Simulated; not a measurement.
A set of 12 reactions (isomerisation), with CCSD(T)/CBS values in kJ/mol:

| reaction | ΔE |
| --- | --- |
| `CB(S)CF` → `BCC(F)S` | 163.0 |
| `NC1=C(CCl)[SiH2]1` → `C[Si](C)(Cl)C#N` | -388.2 |
| `CC1CCCC1` → `CCC=C(C)C` | 52.3 |
| `C[N]([SiH3])[AlH][F]` → `[CH3][Al]([F])[NH][SiH3]` | -96.6 |
| `O=CN[SiH3]` → `O[SiH]1CN1` | 4.1 |
| `F/C=N\CF` → `N=CC(F)F` | -16.0 |
| `N[Si](O)([SiH3])[SiH3]` → `N[SiH](O)[SiH2][SiH3]` | -16.2 |
| `N[SiH2][SbH2]` → `[SiH3][NH][SbH2]` | 41.3 |
| `CS[C@H]1O[Si@@H]1Cl` → `C[Si](S)(Cl)C=O` | -115.3 |
| `CC(C)(C)OC=O` → `CCOC(=O)CC` | -7.6 |
| `B/C=C(\C)O` → `B/C(O)=C/C` | 21.8 |
| `CBOCN` → `CB(O)CN` | -59.9 |

Computed with an electronic-structure code on PBE0-D4/def2-TZVP structures; ΔE is electronic, products minus reactants. CCSD(T)/CBS adds triple-zeta CCSD(T) − MP2 to the extrapolated MP2 energy (def2 sets, frozen cores). Double bonds are as drawn, so ΔE can hold a change between cis and trans. Functionals use def2-TZVPP. B3LYP here is the variant with VWN-RPA as its local correlation; programs differ in this. def2 core potentials past Kr. For Sb outer-core shells are correlated without core-valence functions, which leaves a few kJ/mol of doubt a bond. Each species was taken in one conformer, which may not be the lowest. Close contacts that the SMILES don't draw, and that count in the energies: S···B 2.15 Å in `BCC(F)S`.

Question: Give the mean, mean absolute and largest difference (level minus CCSD(T)/CBS, kJ/mol) for: PBE-D4, B3LYP-D4, ωB97M-V, B2PLYP, PBE, r2SCAN, B3LYP, MP2/def2-TZVPP, SCS-MP2/def2-TZVPP, CCSD/def2-TZVPP, HF/def2-QZVPP, SCS-MP2/def2-QZVPP, MP2/CBS(def2), CCSD/CBS(def2). (An estimate is asked.)

Answer: the program gave:
| level | mean | mean absolute | largest |
| --- | --- | --- | --- |
| PBE-D4 | 7.2 | 11.1 | 51.1 |
| B3LYP-D4 | 3.5 | 8.8 | 22.1 |
| ωB97M-V | 1.5 | 2.7 | 7.2 |
| B2PLYP | 1.4 | 5.3 | 15.8 |
| PBE | 6.7 | 11.6 | 50.6 |
| r2SCAN | 4.4 | 6.7 | 24.4 |
| B3LYP | 2.7 | 9.5 | -21.7 |
| MP2/def2-TZVPP | 0.1 | 3.9 | -12.0 |
| SCS-MP2/def2-TZVPP | -0.5 | 4.6 | -18.6 |
| CCSD/def2-TZVPP | -0.4 | 4.2 | -11.8 |
| HF/def2-QZVPP | -0.6 | 16.8 | 37.3 |
| SCS-MP2/def2-QZVPP | -0.7 | 3.4 | -14.9 |
| MP2/CBS(def2) | 0.0 | 4.3 | -9.9 |
| CCSD/CBS(def2) | -0.5 | 2.0 | 7.3 |

The largest T1 diagnostic in the set is 0.015, for `O=CN[SiH3]` (customary mark 0.02).

CCSD(T)/CBS is a level of theory with its own doubt, and the functionals carry their triple-zeta basis error, so these figures describe this set and don't rank the functionals.

Wall times of runs on species here (8 to 18 atoms): PBE-D4/def2-TZVPP single point (24 runs), 0.95 to 8.5 s each on 2 to 4 threads, plus one NVIDIA H100 GPU for 6 of the runs; B97M-V/def2-TZVPP single point (10 runs), 2.9 to 15 s each on 2 to 4 threads, plus one NVIDIA H100 GPU for 3 of the runs; MP2/def2-QZVPP single point (24 runs), 3.8 to 35 s each on 2 to 4 threads, plus one NVIDIA H100 GPU for 6 of the runs; CCSD(T)/def2-TZVPP single point (24 runs), 4 s to 8.8 min each on 2 to 4 threads, plus one NVIDIA H100 GPU for 6 of the runs. They ran on various AMD EPYC, Arm Neoverse and Intel Xeon processors. The hosts and some GPUs were shared with other jobs. The program was a development build.
